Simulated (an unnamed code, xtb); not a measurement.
**C5H3ClOSe: which of two isomers lies lower**

We compare I, `O=Cc1[se]ccc1Cl`, a singlet, with II, `O=Cc1c[se]c(Cl)c1`, a singlet. Both are isolated molecules in the gas phase, relaxed with B3LYP-D3(BJ)/def2-SVP; the shapes shown needn't be the lowest conformers.

I (Å):

```yaml
atoms:
  - { symbol: C, position_ang: [-0.7342, -1.9207, 1.5748] }
  - { symbol: C, position_ang: [0.2053, -1.6936, 0.4828] }
  - { symbol: C, position_ang: [1.5523, -1.7768, -1.7118] }
  - { symbol: C, position_ang: [1.9665, -0.7995, -0.8445] }
  - { symbol: C, position_ang: [1.2165, -0.7587, 0.3689] }
  - { symbol: Cl, position_ang: [1.5766, 0.4057, 1.6066] }
  - { symbol: O, position_ang: [-1.5891, -2.7826, 1.5609] }
  - { symbol: Se, position_ang: [0.1224, -2.7761, -1.0550] }
  - { symbol: H, position_ang: [-0.6078, -1.2302, 2.4429] }
  - { symbol: H, position_ang: [1.9779, -1.9893, -2.6922] }
  - { symbol: H, position_ang: [2.7879, -0.1110, -1.0459] }
```

II (Å):

```xyz
11

C    -0.8902   -0.8520    0.8030
C     0.3156   -1.3361    0.0966
C     0.2370   -1.9726   -1.1214
C     2.6231   -1.6971   -0.1852
C     1.6469   -1.1826    0.6185
Cl    4.3195   -1.6939    0.1159
O    -2.0209   -0.9673    0.3884
Se    1.9102   -2.4636   -1.7593
H    -0.6819   -0.3523    1.7845
H    -0.6822   -2.1775   -1.6688
H     1.8644   -0.6987    1.5721
```

**Question.** Which of the two would you expect CCSD(T)/def2-SVP + ΔMP2/def2-TZVPP electronic energies to favour?

**Answer.** Structure I; the calculation gives E(II) − E(I) = +0.174 eV.

Level by level:

| level | geometry | E(II) − E(I) (eV) | departure from the last row (eV) | job, with rough time for the two |
| --- | --- | --- | --- | --- |
| GFN2-xTB | GFN2-xTB | +0.211 | +0.037 | optimisation |
| HF/STO-3G | GFN2-xTB | −0.003 | −0.177 | single point, 0.68 s |
| r2SCAN-D4/def2-SVP | GFN2-xTB | +0.217 | +0.043 | single point, 5 s |
| B3LYP-D3(BJ)/def2-SVP | B3LYP-D3(BJ)/def2-SVP | +0.209 | +0.035 | optimisation, 34 s |
| HF/def2-SVP | B3LYP-D3(BJ)/def2-SVP | +0.153 | −0.021 | part of the CCSD(T) run |
| MP2/def2-SVP | B3LYP-D3(BJ)/def2-SVP | +0.210 | +0.036 | part of the CCSD(T) run |
| CCSD(T)/def2-SVP | B3LYP-D3(BJ)/def2-SVP | +0.178 | +0.004 | single point |
| CCSD(T)/def2-SVP + ΔMP2/def2-TZVPP | B3LYP-D3(BJ)/def2-SVP | +0.174 |  | single point, 2.1 min |

As drawn, both hold the same kinds of bond in the same numbers.

HF/STO-3G finds them nearly level. The largest departure from CCSD(T)/def2-SVP + ΔMP2/def2-TZVPP is that of HF/STO-3G, 0.177 eV. The last row adds to CCSD(T) the change of the MP2 difference between the two basis sets, here −0.004 eV.

With thermal terms from frequencies at re-optimised GFN2-xTB minima (ideal gas, soft modes damped towards free rotors, one conformer each, 298.15 K, 1 atm): the zero-point term adds −0.006 eV; ΔH is +0.170 and ΔG +0.164 eV.

The correlated steps freeze 20 core orbitals; the filled d shell of Se is correlated, in a basis made for valence electrons. Run with the unnamed code, xtb 6.7.1; the last row on 4 threads of Arm Neoverse V1 on a shared host.
